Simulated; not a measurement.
Program: an electronic-structure code.

Input file:

```yaml
crystal:
  periodic: [false, false, false]
  atoms:
    - { symbol: Si, position_ang: [0.245829, 0.076968, 0.379726] }
    - { symbol: H, position_ang: [0.853842, 0.833128, 1.513123] }
    - { symbol: H, position_ang: [1.137792, 0.105647, -0.799233] }
    - { symbol: H, position_ang: [-1.131202, 0.552783, 0.124086] }
    - { symbol: Cl, position_ang: [-0.984792, -2.023988, -1.651044] }
    - { symbol: O, position_ang: [0.206526, -1.53845, 1.032284] }
    - { symbol: Al, position_ang: [-0.344397, -3.167999, 0.077218] }
    - { symbol: H, position_ang: [1.017328, -3.966154, -0.114088] }
    - { symbol: H, position_ang: [-1.514149, -3.72938, 0.996606] }
    - { symbol: H, position_ang: [0.395829, 0.176968, 0.379726] }
basis:
  gaussian: { orbitals: def2-SVP }
hamiltonian:
  xc: pbe0
  dispersion: d4
neb:
  order_check: false
  images: 5
  f_tol: 0.05
  max_iterations: 8
  initial_path: linear
  final_atoms:
    - { symbol: Si, position_ang: [-0.0921768, -0.6218868, -0.19425871] }
    - { symbol: H, position_ang: [1.04965006, 0.91193587, 2.31878468] }
    - { symbol: H, position_ang: [1.10517684, 0.0570663, -0.7464205] }
    - { symbol: H, position_ang: [-1.14695837, 0.33839988, 0.21119688] }
    - { symbol: Cl, position_ang: [-0.9316221, -1.77587078, -1.80778348] }
    - { symbol: O, position_ang: [0.19672483, -1.84191051, 0.83784917] }
    - { symbol: Al, position_ang: [-0.31285685, -3.42293736, 0.21368144] }
    - { symbol: H, position_ang: [0.81860519, -4.33876105, -0.40523599] }
    - { symbol: H, position_ang: [-1.72722064, -3.93989729, 0.69913972] }
    - { symbol: H, position_ang: [1.00947682, 0.15386374, 2.38634578] }
```

Command:

```bash
$ dft run input.yaml --threads 2 --pin off --max-ram 3072MiB --backend cpu --events-out ev --progress --plain --runs-dir out
```

Task: Is this a sound run?

Result: The last atom was typed 0.18 Å from the first. The program accepted the input, but its numbers aren't properties of this system. It did not converge within its limit.

```
WARN: NEB end point (image 0): max|allowed force component| = 3.674e3 eV/Å (the criterion of neb.relax_end_points is 1.000e-2). That is over neb.f_tol: it is no minimum, so the barrier can be far off. Relax it first
NEB end point (image 6): max|allowed force component| = 1.869e-2 eV/Å (the criterion of neb.relax_end_points is 1.000e-2)
NEB iter   1: max|band force component| = 6.045e1 eV/Å  barrier→ = 0.0000 eV  barrier← = 452.9242 eV  Δτ_max = 0.2000 Å  (175 SCF iters)
NEB iter   2: max|band force component| = 1.229e1 eV/Å  barrier→ = 0.0000 eV  barrier← = 452.9242 eV  Δτ_max = 0.2000 Å  (140 SCF iters)
NEB iter   3: max|band force component| = 8.277e0 eV/Å  barrier→ = 0.0000 eV  barrier← = 452.9242 eV  Δτ_max = 0.1904 Å  (138 SCF iters)
NEB iter   4: max|band force component| = 2.069e0 eV/Å  barrier→ = 0.0000 eV  barrier← = 452.9242 eV  Δτ_max = 0.1878 Å  (135 SCF iters)
NEB iter   5: max|band force component| = 8.712e-1 eV/Å  barrier→ = 0.0000 eV  barrier← = 452.9242 eV  Δτ_max = 0.1975 Å  (130 SCF iters)
NEB iter   6: max|band force component| = 5.333e-1 eV/Å  barrier→ = 0.0000 eV  barrier← = 452.9242 eV  Δτ_max = 0.1999 Å  (128 SCF iters)
NEB iter   7: max|band force component| = 8.365e-1 eV/Å  barrier→ = 0.0000 eV  barrier← = 452.9242 eV  Δτ_max = 0.1001 Å  (129 SCF iters)
NEB iter   8: max|band force component| = 9.626e-1 eV/Å  barrier→ = 0.0000 eV  barrier← = 452.9242 eV  Δτ_max = 0.0503 Å  (126 SCF iters)
Error: NEB band did not converge after 8 iterations: max|band force component| = 9.63e-1 eV/Å (threshold 5.0e-2); raise `neb.max_iterations` in a new run, which can start from the last band evaluated (`neb.initial_path`, with `crystal.atoms` and `neb.final_atoms` set to its first and last images), …
```
